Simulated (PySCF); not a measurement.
Screening by computed properties: pick the candidate that meets the target.

Each SMILES stands for a single optimised conformer of the isolated species, non-relativistic unless stated; the electronic structure was computed with PySCF and density fitting.

The conformers computed, where there is a choice (atom-mapped SMILES and torsion angles):
- `[F:1][C@@H:2]1[CH2:3][C@H:4]1[SH:5]`: H–S5–C4–C3 146°
- `[CH3:1][S:2]/[CH:3]=[CH:4]/[F:5]`: C1–S2–C3–C4 180°
- `[CH2:1]=[CH:2][BH2-:3][NH3+:4]`: C1–C2–B3–N4 -112°
- `[NH2:1][BH:2][NH:3][CH:4]=[O:5]`: N1–B2–N3–C4 0°, B2–N3–C4–O5 0°, H–N1–B2–N3 0°, H–N1–B2–N3 180°

Question: Wanted: lowest triplet excitation (Tamm–Dancoff) between 4 eV and 4.5 eV (TDA CAM-B3LYP/def2-SVPD) and vertical ionisation energy below 10 eV (ΔSCF CAM-B3LYP/def2-SVPD), at PBE0-D3(BJ)/def2-SVP geometries. Which candidate meets both?
A. `F[C@@H]1C[C@H]1S`
B. `C=C[BH2-][NH3+]`
C. `CS/C=C/F`
D. `NBNC=O`

Answer: B. Computed values:
```
         species  lowest triplet excitation (Tamm–Dancoff)  vertical ionisation energy
        CS/C=C/F                                   3.64 eV                     8.33 eV
 C=C[BH2-][NH3+]                                   4.24 eV                     9.09 eV
          NBNC=O                                   4.81 eV                    10.16 eV
F[C@@H]1C[C@H]1S                                   5.20 eV                     9.49 eV
```

Question: Wanted: HOMO energy below -9 eV (CAM-B3LYP/def2-SVPD) and dipole moment above 2.1 D (CAM-B3LYP/def2-SVPD), at PBE0-D3(BJ)/def2-SVP geometries. Which candidate meets both?
A. `CS/C=C/F`
B. `NBNC=O`
C. `F[C@@H]1C[C@H]1S`
D. `C=C[BH2-][NH3+]`

Answer: B. Computed values:
```csv
species,HOMO energy,dipole moment
NBNC=O,-9.25 eV,2.28 D
F[C@@H]1C[C@H]1S,-8.46 eV,0.39 D
C=C[BH2-][NH3+],-8.16 eV,5.28 D
CS/C=C/F,-7.42 eV,1.94 D
```

Question: Wanted: lowest singlet excitation above 5.5 eV (TDDFT CAM-B3LYP/def2-SVPD) and electronic spatial extent ⟨r²⟩ about the centre of nuclear charge above 400 bohr² (CAM-B3LYP/def2-SVPD), at PBE0-D3(BJ)/def2-SVP geometries. Which candidate meets both?
A. `CS/C=C/F`
B. `C=C[BH2-][NH3+]`
C. `F[C@@H]1C[C@H]1S`
D. `NBNC=O`

Answer: C. Computed values:
```
         species  lowest singlet excitation  electronic spatial extent ⟨r²⟩ about the centre of nuclear charge
        CS/C=C/F                    5.12 eV                                                          722 bohr²
          NBNC=O                    5.30 eV                                                          403 bohr²
F[C@@H]1C[C@H]1S                    5.64 eV                                                          587 bohr²
 C=C[BH2-][NH3+]                    6.06 eV                                                          389 bohr²
```

Timing: 4 timed runs behind this (TDDFT CAM-B3LYP/def2-SVPD; inputs of 10 to 12 atoms) took 30 to 71 s of wall time each, on one thread (processor not recorded).
